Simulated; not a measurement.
Results of a calculation; reference values are marked as such.
Task: The mean radii <r> (bohr) of the occupied orbitals of an atom or ion are listed with their occupations. Code: a radial shooting solver on a logarithmic mesh with Libxc functionals. Model: Dirac Kohn-Sham, LDA (Slater exchange, Perdew-Zunger correlation), spin-unpolarised, spherical densities, point nucleus.

| orbital | occ. | <r> |
|---|---|---|
| 1s1/2 | 2 | 0.01343 |
| 2s1/2 | 2 | 0.05558 |
| 2p1/2 | 2 | 0.04495 |
| 2p3/2 | 4 | 0.05532 |
| 3s1/2 | 2 | 0.1448 |
| 3p1/2 | 2 | 0.1360 |
| 3p3/2 | 4 | 0.1546 |
| 3d3/2 | 4 | 0.1332 |
| 3d5/2 | 6 | 0.1387 |
| 4s1/2 | 2 | 0.3145 |
| 4p1/2 | 2 | 0.3127 |
| 4p3/2 | 4 | 0.3496 |
| 4d3/2 | 4 | 0.3458 |
| 4d5/2 | 6 | 0.3568 |
| 4f5/2 | 6 | 0.3449 |
| 4f7/2 | 8 | 0.3503 |
| 5s1/2 | 2 | 0.6532 |
| 5p1/2 | 2 | 0.6789 |
| 5p3/2 | 4 | 0.7591 |
| 5d3/2 | 4 | 0.8493 |
| 5d5/2 | 6 | 0.8780 |
| 6s1/2 | 2 | 1.453 |
| 6p1/2 | 2 | 1.629 |
| 6p3/2 | 4 | 1.876 |
| 5f5/2 | 5 | 1.447 |

Name the element and its charge. Open shells, if any, fill j = l - 1/2 first.

Result: Z = 93, neptunium, charge +2: Np2+ in [Rn] 5f5. The 1s radius gives Z: for a bare nucleus <r> = (2 gamma + 1)/(2Z) with gamma = sqrt(1 - (Z/c)^2), 0.01327 bohr for Z = 93, and screening makes it slightly larger (0.01343 here). The occupations add up to 91, and the charge is Z minus that.

Time and hardware: the run behind this took 0.21 s (wall time) on one thread of Arm Neoverse V2. The host was shared with other jobs.
